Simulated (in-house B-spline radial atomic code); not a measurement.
The outermost shell (largest non-relativistic mean radius) with and without relativity; Dirac values are averaged over j. Computed with an all-electron radial atomic-structure program (B-spline basis): non-relativistic Hartree-Fock and Dirac-Hartree-Fock, averages of the configuration (point nuclei without relativity, finite nuclei with it).

For ions that NIST doesn't list, the configuration is carried over from the isoelectronic series.

```
ion           configuration  outermost shell  radius non-relativistic (bohr)  radius Dirac (bohr)  radius change (%)  level non-relativistic (eV)  level Dirac (eV)  spin-orbit splitting (eV)
Kr+       [Ar] 3d10 4s2 4p5               4p                          1.8428               1.8346           -0.44219                      -24.913           -24.933                    0.77623
Sr+                [Kr] 5s1               5s                          4.1152               4.0538            -1.4926                      -10.310           -10.466                          -
Pr+            [Xe] 4f3 6s1                ?                               ?                    ?                  ?                            ?                 ?                          ?
Po+  [Xe] 4f14 5d10 6s2 6p3               6p                          2.7169               2.6278            -3.2804                      -16.544           -16.853                     2.9778
Fr+  [Xe] 4f14 5d10 6s2 6p6               6p                          2.3072               2.2313             -3.287                      -21.613           -22.146                     5.2819
Bk+            [Rn] 5f9 7s1               7s                          4.5041                3.847            -14.591                       -9.477           -11.175                          -
No+           [Rn] 5f14 7s1                ?                               ?                    ?                  ?                            ?                 ?                          ?
Cn+      [Rn] 5f14 6d10 7s1               7s                          3.2944               2.3741            -27.937                      -13.290           -21.268                          -
Mc+  [Rn] 5f14 6d10 7s2 7p2               7p                          3.1891               2.9603            -7.1752                      -13.797           -14.864                     6.7978
```

(1) Fill in the row of Pr+.

(2) Fill in the row of No+.

Answers

(1) outermost shell: 6s; radius non-relativistic (bohr): 4.5007; radius Dirac (bohr): 4.3134; radius change (%): -4.1616; level non-relativistic (eV): -9.466; level Dirac (eV): -9.8834.

(2) outermost shell: 7s; radius non-relativistic (bohr): 4.3361; radius Dirac (bohr): 3.6073; radius change (%): -16.807; level non-relativistic (eV): -9.836; level Dirac (eV): -11.919.

Timing: 18 timed runs behind this took 0.07 to 3.2 s of wall time each (median 0.85 s), on one thread (processor not recorded).
